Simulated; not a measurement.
Question: The table gives one normalised radial function P(r) = r R(r) of Cf79+ in [Ar] 3d1 (r in bohr). Method: scalar-relativistic Kohn-Sham, r2SCAN, spin-polarised, spherical densities, finite nucleus; open shells are filled with parallel spins first (spin-orbit coupling, left out, can overturn this in heavy ions); meta-GGA in the generalised Kohn-Sham scheme; Fermi nuclear charge, rms radius 5.84 fm (estimated from 0.836 A^(1/3) + 0.57 fm); computed with a radial shooting solver on a logarithmic mesh with Libxc functionals.

| r | P |
|---|---|
| 0.0005131 | 0.4781 |
| 0.0005693 | 0.5113 |
| 0.0006368 | 0.5491 |
| 0.0007065 | 0.5860 |
| 0.000784 | 0.6247 |
| 0.0008769 | 0.6683 |
| 0.000973 | 0.7104 |
| 0.001088 | 0.7575 |
| 0.001208 | 0.8026 |
| 0.00134 | 0.8488 |
| 0.001499 | 0.8994 |
| 0.001663 | 0.9467 |
| 0.001845 | 0.9939 |
| 0.002064 | 1.0437 |
| 0.00229 | 1.0884 |
| 0.002541 | 1.1306 |
| 0.002842 | 1.1719 |
| 0.003154 | 1.2052 |
| 0.003528 | 1.2338 |
| 0.003914 | 1.2519 |
| 0.004343 | 1.2598 |
| 0.004858 | 1.2546 |
| 0.00539 | 1.2346 |
| 0.005981 | 1.1975 |
| 0.00669 | 1.1355 |
| 0.007423 | 1.0549 |
| 0.008237 | 0.9497 |
| 0.009213 | 0.8066 |
| 0.01022 | 0.6446 |
| 0.01143 | 0.4382 |
| 0.01269 | 0.2175 |
| 0.01408 | -0.0290 |
| 0.01575 | -0.3184 |
| 0.01747 | -0.6025 |
| 0.01939 | -0.8919 |
| 0.02169 | -1.1956 |
| 0.02406 | -1.4540 |
| 0.02691 | -1.6863 |
| 0.02986 | -1.8383 |
| 0.03314 | -1.9083 |
| 0.03706 | -1.8701 |
| 0.04113 | -1.7126 |
| 0.04563 | -1.4279 |
| 0.05104 | -0.9791 |
| 0.05664 | -0.4427 |
| 0.06284 | 0.1834 |
| 0.07029 | 0.9142 |
| 0.07799 | 1.5915 |
| 0.08724 | 2.2524 |
| 0.0968 | 2.7425 |
| 0.1074 | 3.0645 |
| 0.1201 | 3.1898 |
| 0.1333 | 3.0959 |
| 0.1479 | 2.8224 |
| 0.1654 | 2.3804 |
| 0.1836 | 1.8980 |
| 0.2037 | 1.4116 |
| 0.2278 | 0.9437 |
| 0.2528 | 0.5967 |
| 0.2828 | 0.3297 |
| 0.3138 | 0.1717 |
| 0.3482 | 0.0804 |
| 0.3894 | 0.0311 |
| 0.4321 | 0.0112 |

Which n and l does it have? It may be an empty orbital.

Answer: n = 3, l = 0: the number of nodes gives n - l - 1 = 2, the rise at small r (about r^(l+1), flatter next to the nucleus through relativity) gives l, and the extent must fit the shell. The curve is that of 3s down; the table hardly tells the two spins apart. 3s down: eigenvalue -12801.0 eV, 2 radial nodes at r = 0.0139, 0.0610 bohr, <r> = 0.128 bohr, 90 % of the charge inside 0.187 bohr.

The calculation behind this took 0.16 s of wall time on one thread (processor not recorded).
